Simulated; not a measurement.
A nudged elastic band was laid between two geometries of C2H4NSi (8 atoms, charge 1, multiplicity 1).

Level of theory: RKS PBE0/cc-pVDZ.

```
movable images  : 5
climbing image  : yes
spring          : 5.0 eV/Å²
optimiser       : quadratic models (default)
start path      : IDPP
force threshold : 0.2 eV/Å
iteration limit : 60
end points      : relaxed
```

Initial state:

```xyz
8
Properties=species:S:1:pos:R:3
C 2.125 -1.131 -1.597
C 1.429 -0.518 -0.628
N 0.736 0.048 0.256
Si -1.183 0.265 0.219
H 1.262 0.425 1.066
H -1.525 -0.394 -1.063
H -1.556 -0.441 1.472
H -1.287 1.747 0.275
```

Final state:

```xyz
8
Properties=species:S:1:pos:R:3
C 2.652 0.752 -0.863
C 1.594 0.069 -0.400
N 0.574 -0.528 0.031
Si -1.190 0.234 0.206
H 0.718 -1.515 0.313
H -1.971 -0.692 -0.656
H -1.410 0.070 1.668
H -0.966 1.609 -0.298
```

(1) What changes between the two ends?

(2) What energy profile does the band end with?

(3) What is the geometry of the highest image?

The band took 5 iterations and of the order of 80 core-seconds.

## Answers

(1) No bond is made or broken. The dihedral C2–N3–Si4–H6 goes from 0 to 121°. The two ends are copies of one structure, up to a mirror image or an exchange of like atoms.

(2) The run converged. The highest image is number 3 of 0 to 6, 0.039 eV above the ends, which have the same energy within 2 meV. The threshold of 0.2 eV/Å is loose, so the images may lie well off the minimum-energy path. Another band between the same ends (5 images) ends at a top of the same energy, where a vibrational analysis finds 1 clearly imaginary mode. Limits of this set-up: the dipole of an ion depends on the origin.

| image | path coordinate (Å) | energy (eV) | dihedral C2–N3–Si4–H6 (°) |
| --- | --- | --- | --- |
| 0 | 0.00 | 0.000 | 0 |
| 1 | 0.56 | 0.010 | 20 |
| 2 | 1.11 | 0.030 | 39 |
| 3 | 1.67 | 0.039 | 59 |
| 4 | 2.24 | 0.031 | 80 |
| 5 | 2.82 | 0.010 | 101 |
| 6 | 3.39 | 0.000 | 121 |

(3) 
```xyz
8
Properties=species:S:1:pos:R:3
C 2.369 -0.062 -1.670
C 1.488 -0.169 -0.664
N 0.679 -0.274 0.292
Si -1.196 0.237 0.226
H 1.060 -0.668 1.172
H -1.689 -0.625 -0.877
H -1.623 -0.124 1.599
H -1.088 1.686 -0.079
```

Time of the run: 82 s on 1 thread of Arm Neoverse V2, on a shared host, peak memory 0.15 GiB.
